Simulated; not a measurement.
Values are calculated unless marked as measured or tabulated.
Species: Ac XXIV. Configuration: [Kr] 4d10 4f14 5s2 5p4 (the NIST ground configuration). Level of theory: non-relativistic Kohn-Sham, LB94 model potential, spin-polarised, spherical densities, point nucleus; open shells are filled with parallel spins first (spin-orbit coupling, left out, can overturn this in heavy ions); relativity is left out, which matters for an element this heavy (a radial shooting solver on a logarithmic mesh with Libxc functionals).

X-ray form factor f0, the Fourier transform of the density (f0(0) = 66):

sin(theta)/lambda (1/angstrom)  f0 (electrons)
0.05                                    65.827
0.1                                     65.315
0.15                                    64.478
0.2                                     63.343
0.25                                    61.942
0.3                                     60.316
0.4                                     56.557
0.5                                     52.407
0.6                                     48.164
0.8                                     40.192
1                                       33.457
1.25                                    26.814
1.5                                     21.868
2                                       15.959

Timing: the calculation behind this needed 0.21 s of wall time on one thread (processor not recorded).
